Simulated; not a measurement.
Species: Ce III. Configuration: [Xe] 4f2 (the NIST ground configuration).

All-electron calculation, Dirac Kohn-Sham, LDA (Slater exchange, Perdew-Wang correlation), spin-unpolarised, spherical densities, finite nucleus; open shells fill j = l - 1/2 first; Fermi nuclear charge, rms radius 4.8771 fm. Program: a radial shooting solver on a logarithmic mesh with Libxc functionals.

Energy parts (eV):
| part | energy |
|---|---|
| total | -241027.77 |
| kinetic | 258495.11 |
| electron-nucleus | -586872.14 |
| Hartree | 92885.18 |
| exchange-correlation | -5535.92 |

Orbitals (lengths in bohr, moments of r in powers of bohr; <r^-3> diverges for s and p1/2; r(max) is where P^2 peaks):
orbital  occ.  eigenvalue (eV)      <r>      <r^2>   r(max)  <r^-3>  small-component weight
1s1/2       2        -40196.57  0.02459  0.0008221  0.01575       -                4.60e-02
2s1/2       2        -6439.535   0.1048    0.01302  0.08930       -                9.99e-03
2p1/2       2        -6083.451  0.08797   0.009540  0.06799       -                1.00e-02
2p3/2       4        -5637.379  0.09418    0.01080  0.07325    7082                9.44e-03
3s1/2       2        -1389.778   0.2787    0.08886   0.2551       -                3.06e-03
3p1/2       2        -1238.562   0.2683    0.08366   0.2417       -                3.00e-03
3p3/2       4        -1150.924   0.2805    0.09122   0.2531    1428                2.84e-03
3d3/2       4        -885.4122   0.2514    0.07463   0.2031   234.5                2.72e-03
3d5/2       6        -866.5630   0.2552    0.07677   0.2064   213.2                2.67e-03
4s1/2       2        -285.3099   0.6390     0.4611   0.5939       -                9.44e-04
4p1/2       2        -229.2264   0.6581     0.4931   0.6031       -                8.78e-04
4p3/2       4        -210.4014   0.6861     0.5357   0.6280   307.4                8.21e-04
4d3/2       4        -118.2620   0.7443     0.6437   0.6496   41.55                6.74e-04
4d5/2       6        -114.9909   0.7544     0.6612   0.6578   37.39                6.59e-04
4f5/2       2         -13.3210    1.209      1.989   0.7255   3.814                3.08e-04
4f7/2       0         -13.0300    1.226      2.049   0.7311   3.693                3.02e-04
5s1/2       2         -50.1519    1.541      2.671    1.386       -                2.03e-04
5p1/2       2         -35.1784    1.736      3.411    1.522       -                1.60e-04
5p3/2       4         -32.5459    1.820      3.748    1.593   42.61                1.46e-04

The highest occupied level is 4f5/2 at -13.321 eV. Summed over all electrons, <r^2> = 43.28 bohr^2, which gives a Langevin (diamagnetic) susceptibility term of -34.3 x 10^-6 cm^3/mol. The density falls to 0.001 e/bohr^3 at r = 3.68 bohr.

Cost: the run behind this took 0.15 s of wall time on one thread (processor not recorded).
